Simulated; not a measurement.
Reactions of `O=C[SiH2]Cl`.

Gas-phase electronic energies from the program, PBE0-D4/def2-TZVP geometries. CBS: MP2 limit from def2 TZ/QZ plus the TZ coupled-cluster correction, frozen cores. This one scheme is used for every species, atoms too. Double bonds are as drawn, so ΔE can hold a change between cis and trans. DFT in def2-TZVPP. Open shells (•) are unrestricted, without spin–orbit coupling. Spin–orbit coupling would lower the free atoms: a little for C, Cl, O, Si. Elements past krypton have def2 core potentials. Bonds to Ge, Sn are less sure, by a few kJ/mol each and by 10 to 20 or more in all where they break to atoms, as the def2 sets lack core-valence functions. Scalar relativity is left out up to krypton. Each species was taken in one conformer, which may not be the lowest.

| reaction | CCSD(T)/CBS(def2) (kJ/mol) |
| --- | --- |
| `O=C[SiH2]Cl` + NH₃ → `N[SiH2]C=O` + HCl | 45 |
| `O=C[SiH2]Cl` + `OCC1CO1` → `O=COCC1CO1` + `[SiH3]Cl` | -59 |
| `O=C[SiH2]Cl` + `F[SiH3]` → `O=C[SiH2][SiH2]F` + HCl | 100 |
| `O=C[SiH2]Cl` + `B[Si]1(O)CN1` → `B[SiH2]C=O` + `O[Si]1(Cl)CN1` | ? |
| `O=C[SiH2]Cl` + `[OH][SnH3]` → `Cl[SiH2][O][SnH3]` + `C=O` | ? |
| `O=C[SiH2]Cl` + `C/C([SiH3])=C\F` → `O=C[SiH]([SiH3])Cl` + `C/C=C\F` | 0 |
| `O=C[SiH2]Cl` + `BN` → `BN[SiH2]Cl` + `C=O` | -71 |
| `O=C[SiH2]Cl` + `[SH][GeH3]` → `Cl[SiH2][S][GeH3]` + `C=O` | ? |
| `O=C[SiH2]Cl` + `[NH2][GeH2][Cl]` → `Cl[SiH2][NH][GeH2][Cl]` + `C=O` | -90 |
| `O=C[SiH2]Cl` → C• + Cl• + 3 H• + O• + Si• | 2491 |

Task: Fill in the missing values. (An estimate is asked.)

Result: the program gave: `O=C[SiH2]Cl` + `B[Si]1(O)CN1` → `B[SiH2]C=O` + `O[Si]1(Cl)CN1`: -6.4 kJ/mol; `O=C[SiH2]Cl` + `[OH][SnH3]` → `Cl[SiH2][O][SnH3]` + `C=O`: -152.2 kJ/mol; `O=C[SiH2]Cl` + `[SH][GeH3]` → `Cl[SiH2][S][GeH3]` + `C=O`: -86.2 kJ/mol.

Largest T1 diagnostic: 0.016, for `B[SiH2]C=O`.

Wall times of runs on species here (2 to 13 atoms): PBE0-D4/def2-TZVPP single point (24 runs), 0.2 to 6.5 s each on 2 to 4 threads, plus one NVIDIA H100 GPU for 2 of the runs; PBE0-D4/def2-TZVP vibrational analysis (16 runs), 1.5 s to 2.2 min each on 2 to 4 threads. They ran on various AMD EPYC and Arm Neoverse processors (where recorded). Some hosts and some GPUs were shared, so the times are rough. The program was a development build.
